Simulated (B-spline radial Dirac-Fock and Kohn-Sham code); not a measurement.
Db¹⁰⁰⁺: scattering cross sections and density moments

System: dubnium as Db¹⁰⁰⁺, configuration [He] 2s2 2p1 (predicted ground configuration).

The computed values come from a radial atomic solver: Dirac-Fock densities.

| Item | Value |
| --- | --- |
| Sum of ⟨r⟩ | 0.1526 bohr |
| Sum of ⟨r²⟩ | 0.007336 bohr² |
| Sum of ⟨1/r⟩ | 438.06 per bohr |
| Langevin diamagnetic susceptibility | -0.00581 × 10⁻⁶ cm³/mol |
| Lamb shielding (α²/3)Σ⟨1/r⟩ | 7776 ppm |

Coherent scattering is the Thomson cross section weighted by f₀², without anomalous dispersion; incoherent scattering is Klein-Nishina weighted by S. The Lamb formula is the non-relativistic shielding expression. Electron correlation is left out. A dash stands where the photon energy is too low for the impulse approximation behind that column.

```tsv
hν (keV)	coherent (b)	incoherent (b)	incoherent per electron (b)
2	16.63	–	–
5	16.60	–	–
8.0478	16.56	–	–
17.4793	16.28	–	–
20	16.18	–	–
30	15.64	–	–
50	14.13	–	–
1000	0.5084	0.9236	0.185
```
